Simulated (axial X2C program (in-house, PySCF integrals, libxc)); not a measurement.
How long does TsN⁺ take?

A bond scan computed with an in-house relativistic program for diatomic molecules. Basis: Ts dyall-cv3z [14s16p11d8f1g], N dyall-av3z [7s7p3d2f] (cores contracted in-house).

The run was started with this input:
```json
{"zs": [117, 7], "q": 1, "bas": ["dyall-cv3z", "dyall-av3z"], "levels": ["PBE0", "HF", "B97-3"], "cc": true, "r0": 2.36, "thr": -1.0, "nmax": 90, "npts": 10, "nst": 2, "ntry": 6}
```
```bash
python so2c_b.py task.json out
```

Keys: zs atomic numbers; q charge; bas basis sets; levels methods; cc coupled cluster on or off; r0 starting distance in Å; thr threshold in hartree for freezing inner shells (an s shell follows its p shell); nmax most natural virtual spinors; npts points on the curve; nst determinants followed; ntry starts of the search. HF also brings MP2.

Hardware: 1 thread of Arm Neoverse N1, with other jobs on the host.

Wall time of one point of each curve, integrals apart:

| Hamiltonian | level | points | seconds a point |
| --- | --- | --- | --- |
| spin-free | PBE0 | 11 | 1.6 |
| spin-free | HF | 11 | 1.2 |
| spin-free | CCSD(T) (11 electrons, 90 virtuals) | 7 | 11 |
| spin-free | B97-3 | 11 | 1.7 |
| 2c | PBE0 | 11 | 2.7 |
| 2c | HF | 11 | 2.7 |
| 2c | CCSD(T) (11 electrons, 90 virtuals) | 7 | 13 |
| 2c | B97-3 | 11 | 2.9 |

The rest:

Search with its distance optimisation 130 s, atoms 35 s, whole task 490 s. Coupled cluster runs on the points near the minimum only. The program drops outer points, and coupled cluster, when its time limit (not in the input) nears; MP2, further determinants and curves that did not converge are not in the table.
